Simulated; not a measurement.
The gradient vanishes at this geometry of TiH2(CH3)2 (point group Cs).

```xyz
11

Ti    -0.5728     0.0000    -0.5230
C     -0.8362     0.0000     1.5140
H     -1.9251     0.0003     1.6972
H     -0.3903    -0.9008     1.9674
H     -0.3897     0.9004     1.9675
C      1.4198     0.0000    -0.9839
H      2.0983     0.0001    -0.1179
H      1.5972    -0.9009    -1.5995
H      1.5972     0.9010    -1.5995
H     -1.2993     1.4329    -1.1613
H     -1.2992    -1.4330    -1.1612
```
Charge 0, spin multiplicity 1.

Problem. A frequency calculation with PBE/def2-TZVP, restricted follows. What does it show?

Solution. First-order saddle, 86i cm⁻¹. Vibrational wavenumbers (cm⁻¹): 86i, 102, 142, 243, 317, 344, 423, 445, 464, 509, 534, 597 (the lowest ones). The lowest imaginary mode moves mainly H3, H5, H4. Stepping along it and relaxing lowers the energy by 1.98 kJ/mol: the bonds are kept, in a shape that is tetrahedral (that point against this one: another conformation, C–Ti–C–H torsions 0/122° against 0/61/122/180°), and the point group is then C2v (minimum).
